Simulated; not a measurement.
Consider the hydrogenolysis of a C–N bond: `B/C=C(/B)N` + H₂ → `B/C=C/B` + NH₃.

Computed with an electronic-structure code on PBE0-D4/def2-TZVP structures; ΔE is electronic, products minus reactants. CBS: MP2 limit from def2 TZ/QZ plus the TZ coupled-cluster correction, frozen cores. This one scheme is used for every species. Double bonds are as drawn, so ΔE can hold a change between cis and trans. DFT in def2-TZVPP. B3LYP here is the variant with VWN-RPA as its local correlation; programs differ in this. One conformer a species, not always the lowest.

Problem. Is it downhill or uphill in electronic energy at CCSD(T)/CBS, and by how much? (Estimate.)

Solution. The program gave: Downhill: ΔE = -0.39 eV.

Problem. What do these levels give: PBE-D4, B3LYP-D4, B2PLYP, r2SCAN, PBE0, B3LYP, HF/def2-TZVPP, CCSD/def2-TZVPP, CCSD(T)/def2-TZVPP, MP2/def2-QZVPP, SCS-MP2/def2-QZVPP, HF/CBS(def2)? (An estimate is asked.)

Solution. The program gave: PBE-D4 -0.04, B3LYP-D4 -0.21, B2PLYP -0.32, r2SCAN -0.12, PBE0 -0.22, B3LYP -0.30, HF/def2-TZVPP -0.68, CCSD/def2-TZVPP -0.47, CCSD(T)/def2-TZVPP -0.39, MP2/def2-QZVPP -0.32, SCS-MP2/def2-QZVPP -0.41, HF/CBS(def2) -0.69 eV.

Largest T1 diagnostic among the species: 0.014.

In def2-TZVPP, CCSD(T) changes the Hartree–Fock value by +0.30 eV (the triples alone add +0.09 eV) and MP2 changes it by +0.37 eV. The D4 term adds +0.10 eV with B3LYP and +0.05 eV with PBE0; it sums over pairs of atoms, weighted by their polarisabilities, and B3LYP, whose exchange is more repulsive, gets the larger term.

Wall-clock times of runs on species here (2 to 12 atoms): PBE0-D4/def2-TZVPP single point (4 runs), 0.05 to 2.6 s each; B3LYP-D4/def2-TZVPP single point (4 runs), 0.1 to 4.1 s each; MP2/def2-QZVPP single point (2 runs), 23 to 27 s each; CCSD(T)/def2-TZVPP single point (4 runs), 0.1 s to 2.1 min each. They ran on 2 to 4 threads of AMD EPYC 7R13 or Arm Neoverse V1 (where recorded). Some hosts were shared, and the program was a development build.
